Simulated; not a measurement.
Computed with an electronic-structure code on PBE0-D4/def2-TZVP structures; ΔE is electronic, products minus reactants. CBS: MP2 limit from def2 TZ/QZ plus the TZ coupled-cluster correction, frozen cores. DFT in def2-TZVPP. Scalar relativity is left out up to krypton. Each species was taken in one conformer, which may not be the lowest.

Reaction (formal exchange of groups at a Zn–C bond): `[CH3][Zn][CH]1B[SiH2]1` + `CN(C)C` → `[CH3][Zn][N](C)C` + `CC1B[SiH2]1`

```json
{"level": "BLYP-D4", "ΔE (kJ/mol)": "15.0"}
{"level": "r2SCAN0-D4", "ΔE (kJ/mol)": "42.9"}
{"level": "r2SCANh", "ΔE (kJ/mol)": "38.6"}
{"level": "r2SCAN0", "ΔE (kJ/mol)": "42.4"}
{"level": "MP2/def2-SVP", "ΔE (kJ/mol)": "41.4"}
{"level": "MP2/def2-TZVPP", "ΔE (kJ/mol)": "36.9"}
{"level": "CCSD/def2-TZVPP", "ΔE (kJ/mol)": "36.3"}
{"level": "CCSD/CBS(def2)", "ΔE (kJ/mol)": "37.2"}
```

(1) What does CCSD(T)/CBS give? (An estimate is asked.)

Largest T1 diagnostic among the species: 0.014.

## Answers

(1) Computed: +37.6 kJ/mol. The listed levels differ from it by -22.6, 5.3, 1.0, 4.8, 3.8, -0.7, -1.3, -0.4 kJ/mol.

From BLYP to BHLYP (50 % exact exchange), in def2-TZVPP and without D4, ΔE moves by +21.2 kJ/mol. Leaving LDA and LC-ωPBE aside and taking each functional with its dispersion term where it has one, the values spread over 27.9 kJ/mol, from BLYP-D4 to r2SCAN0-D4. LDA lies +9.6 kJ/mol from PBE without D4. The D4 term adds +3.6 kJ/mol with B3LYP and +1.8 kJ/mol with PBE0; it sums over pairs of atoms, weighted by their polarisabilities, and B3LYP, whose exchange is more repulsive, gets the larger term.

B3LYP here is the variant with VWN-RPA as its local correlation; programs differ in this.

CCSD(T)/CBS has its own doubt, a few kJ/mol, so smaller differences from it don't rank the levels.

Wall-clock times of runs on species here (11 to 14 atoms): BLYP-D4/def2-TZVPP single point (4 runs), 2.2 to 5.5 s each on 2 to 4 threads; PBE0-D4/def2-TZVPP single point (4 runs), 2.5 to 7.5 s each on 2 to 4 threads; PBE0-D4/def2-TZVP relaxation (4 runs), 18 to 96 s each on 2 to 4 threads, plus one NVIDIA H100 GPU for one of the runs; CCSD(T)/def2-TZVPP single point (2 runs), 94 s to 8.8 min each on 2 to 4 threads. They ran on Arm Neoverse V1 or Intel Xeon Platinum 8488C (where recorded). Some hosts and some GPUs were shared, so the times are rough. The program was a development build.
